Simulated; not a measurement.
Reactions of BrH$_{5}$OSi$_{2}$, SMILES `O[SiH2][SiH2]Br`.

Isolated molecules relaxed with PBE0-D4/def2-TZVP; ΔE leaves out vibrations. CCSD(T)/CBS is the MP2 limit (def2-TZVPP, def2-QZVPP) plus CCSD(T) − MP2 in def2-TZVPP, frozen cores. This one scheme is used for every species. DFT in def2-TZVPP. For Br, Ga, Ge, Mg, Se outer-core shells are correlated without core-valence functions, which leaves a few kJ/mol of doubt a bond. Scalar relativity is left out up to krypton. Each species was taken in one conformer, which may not be the lowest.

| reaction | MP2/CBS(def2) (eV) | PBE0-D4 (eV) | CCSD(T)/CBS(def2) (eV) |
| --- | --- | --- | --- |
| `O[SiH2][SiH2]Br` + `[F][Mg][Cl]` → `O[SiH2][SiH2]F` + `[Cl][Mg][Br]` | -0.48 | -0.52 | -0.54 |
| `O[SiH2][SiH2]Br` + `C=CF` → `C=C(F)[SiH2]O` + `[SiH3]Br` | -0.06 | 0.09 | -0.02 |
| `O[SiH2][SiH2]Br` + `C#[C][GeH3]` → `O[SiH2]C#[C][GeH3]` + `[SiH3]Br` | -0.56 | -0.37 | -0.48 |
| `O[SiH2][SiH2]Br` + H₂ → `O[SiH2][SiH3]` + HBr | 0.93 | 0.78 | 0.81 |
| `O[SiH2][SiH2]Br` + `O[SiH2][SiH3]` → `O[SiH2]O[SiH2][SiH3]` + `[SiH3]Br` | -1.46 | -1.22 | -1.40 |
| `O[SiH2][SiH2]Br` + `[CH3][Ga]1[CH2][S]1` → `O[SiH2][Ga]1[CH2][S]1` + `C[SiH2]Br` | -0.41 | -0.39 | -0.40 |
| `O[SiH2][SiH2]Br` + `[NH2][AlH2]` → `[AlH2][NH][SiH2]Br` + `O[SiH3]` | -0.83 | -0.59 | -0.75 |
| `O[SiH2][SiH2]Br` + `C[SeH]` → `C[Se][SiH2]O` + `[SiH3]Br` | -0.83 | -0.63 | -0.73 |
| `O[SiH2][SiH2]Br` + `N=C(N)S` → `N=C(S)N[SiH2]O` + `[SiH3]Br` | -0.73 | -0.50 | -0.66 |
| `O[SiH2][SiH2]Br` + `COCO` → `OCO[SiH2]O` + `C[SiH2]Br` | -2.30 | -1.98 | -2.16 |

Largest T1 diagnostic: 0.015, for `O[SiH2][Ga]1[CH2][S]1`.

Wall-clock times of runs on species here (2 to 13 atoms): PBE0-D4/def2-TZVPP single point (25 runs), 0.05 to 6 s each on 2 to 4 threads, plus one NVIDIA H100 GPU for one of the runs; PBE0-D4/def2-TZVP vibrational analysis (18 runs), 0.15 s to 4.1 min each on 2 to 4 threads. They ran on various AMD EPYC, Arm Neoverse and Intel Xeon processors (where recorded). Some hosts and some GPUs were shared, so the times are rough. The program was a development build.
